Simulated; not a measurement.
System: H₂Te₂, net charge 0, singlet state. SMILES: [TeH][TeH]

Atoms: Te1, Te2, H3, H4. Bonds: Te1-Te2, Te1-H3, Te2-H4.

Optimised bond lengths (Å) and angles (degrees) at several levels: HF/def2-TZVP with the program; SVWN5/def2-TZVP with the program; PBE/def2-TZVP with the program; B3LYP-D3(BJ)/def2-TZVP with the program; PBE0/def2-TZVP with the program; wB97X-V/def2-TZVP with the program; MP2/def2-TZVP with the program.

| coordinate | HF/def2-TZVP | SVWN5/def2-TZVP | PBE/def2-TZVP | B3LYP-D3(BJ)/def2-TZVP | PBE0/def2-TZVP | wB97X-V/def2-TZVP | MP2/def2-TZVP |
|---|---|---|---|---|---|---|---|
| Te1-Te2 | 2.711 | 2.679 | 2.723 | ___ | 2.696 | 2.682 | 2.712 |
| Te1-H3 | 1.646 | 1.675 | 1.680 | ___ | 1.663 | 1.654 | 1.656 |
| Te2-Te1-H3 | 96.1 | 95.9 | 95.9 | 95.6 | 95.6 | 95.5 | 95.3 |

Problem. Complete the blanks.

Solution. 
- Te1-Te2, B3LYP-D3(BJ)/def2-TZVP: 2.731
- Te1-H3, B3LYP-D3(BJ)/def2-TZVP: 1.667
